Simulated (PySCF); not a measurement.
A PySCF script (with the pyscf-properties extension) for the NMR shieldings of `C[Si@](F)([GeH3])[SiH2]C[SiH3]`, C₂H₁₃FGeSi₃, on a GFN2-xTB geometry:

```python
import basis_set_exchange as bse
import numpy as np
from pyscf import gto, dft
from pyscf.prop import nmr

atoms = """
C    -2.704625   -1.228387   -0.805384
Si   -1.042050   -0.680102   -0.058105
F    -0.386140   -2.079562    0.474446
Ge   -1.457222    0.548553    1.902021
Si    0.448833    0.230000   -1.590922
C     2.241310    0.014527   -0.991612
Si    2.641271    0.808640    0.689752
H    -3.283452   -0.369805   -1.134601
H    -3.302462   -1.768802   -0.074418
H    -2.564550   -1.880744   -1.662866
H    -0.853026    1.923672    1.889325
H    -2.906181    0.833318    2.191210
H    -0.961465   -0.030197    3.194633
H     0.183564    1.665975   -1.778860
H     0.322882   -0.384479   -2.925138
H     2.919810    0.419511   -1.742709
H     2.461917   -1.051917   -0.931394
H     1.800869    0.198296    1.726787
H     4.057424    0.593388    1.005116
H     2.378145    2.248793    0.619684
"""
names = dict.fromkeys(["C", "Si", "F", "Ge", "H"], "pcSseg-1")
basis = {el: gto.basis.parse(bse.get_basis(n, elements=[el], fmt="nwchem")) for el, n in names.items()}
mol = gto.M(atom=atoms, basis=basis, charge=0, verbose=0)
mf = dft.RKS(mol, xc="PBE0")
mf.grids.level = 2
mf.grids.alignment = dft.numint.BLKSIZE   # the property module wants whole blocks of grid points
mf.conv_tol = 1e-9
mf.kernel()

calc = nmr.RKS(mf)   # GIAO
C = mf.mo_coeff
Co = C[:, mf.mo_occ > 0]
resp = mf.gen_response(singlet=True, hermi=2)
def vind(x):   # induced exchange potential for any number of trial vectors
    d = np.einsum("pi,xij,qj->xpq", C, 2 * x.reshape(-1, C.shape[1], Co.shape[1]), Co, optimize=True)
    return np.einsum("xpq,pi,qj->xij", resp(d - d.transpose(0, 2, 1)), C, Co, optimize=True).ravel()
mo1, _ = nmr.rhf.solve_mo1(calc, with_cphf=vind)
sigma = calc.kernel(mo1)
for i, s in enumerate(sigma):   # ppm
    print("%2d %-2s %9.2f" % (i, mol.atom_pure_symbol(i), np.trace(s) / 3))
```

Task: What are the results?

Result: 
```
 0 C     180.22
 1 Si    297.48
 2 F     400.93
 3 Ge   1698.08
 4 Si    421.38
 5 C     202.59
 6 Si    419.23
 7 H      31.73
 8 H      30.57
 9 H      30.73
10 H      28.62
11 H      28.54
12 H      28.34
13 H      27.82
14 H      27.43
15 H      31.61
16 H      31.60
17 H      27.61
18 H      27.47
19 H      27.72
```

These numbers come from an equivalent density-fitted implementation of the same equations, which agrees with the script to about 0.01 ppm for H and up to a few tenths of a ppm for heavy atoms, so last digits may differ.

Relativistic effects, spin–orbit coupling among them, are left out; they matter for Ge and for the light atoms bonded to it.

Size and cost of the density-fitted run: 229 basis functions, 97 s wall time on 1 thread of an Arm Neoverse N1, shared host; peak memory 0.97 GiB.
